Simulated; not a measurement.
Ti (SMILES [Ti]), triplet (typed; the unrestricted solution is spin-contaminated); PBE/cc-pVTZ.

This input is right and runs as meant.

The program was given this input:
Input:
```yaml
crystal:
  periodic: [false, false, false]
  atoms:
    - {symbol: Ti, position_ang: [0.00000000, 0.00000000, 0.00000000]}
basis:
  gaussian:
    orbitals: cc-pVTZ
hamiltonian:
  xc: pbe
magnetization: {spin_polarized: true, initial_magnetization: 2}
```

It converges to -849.12388 Eh.

Edit:
```diff
 magnetization: {spin_polarized: true, initial_magnetization: 2}
+total_charge: 0.5
```

Problem. What happens when this is run?

Solution. The charge isn't a whole number. The program stops before any SCF cycle: `Error: invalid value for 'total_charge': a molecule in open space takes a whole number`.

Edit:
```diff
 crystal:
-  periodic: [false, false, false]
+  periodic: [true, true, true]
   atoms:
```

Problem. What happens when this is run?

Solution. periodic was left true beside a Gaussian basis. The program stops before any SCF cycle: `Error: YAML parse error: error: line 2 column 3: crystal: missing field 'lattice' (a structure is typed as 'lattice' and 'atoms', a molecule's as 'atoms' in Å alone, or read from a run's directory, 'checkpoint')`.

Edit:
```diff
   xc: pbe
-magnetization: {spin_polarized: true, initial_magnetization: 2}
+magnetization: {spin_polarized: true, initial_magnetization: 3}
```

Problem. What does the program do after this edit?

Solution. initial_magnetization was given the multiplicity, not the unpaired electrons. The program stops before any SCF cycle: `Error: a molecule whose nuclei and cores have a total charge of 22 cannot have a net charge of 0 together with 3 unpaired electrons`.

Edit:
Input:
```diff
   gaussian:
-    orbitals: cc-pVTZ
+    orbital: cc-pVTZ
 hamiltonian:
```

Problem. Predict the outcome of the edited job.

Solution. A key is misspelt. The program stops before any SCF cycle: `Error: YAML parse error: error: line 7 column 5: unknown field 'orbital', expected one of orbitals, fitting, final_grid, nuclear_model, ghost_atoms, point_charges, symmetry_tolerance_ang, pivot_positions_ang, initial_orbitals, maximum_overlap, occupation`.
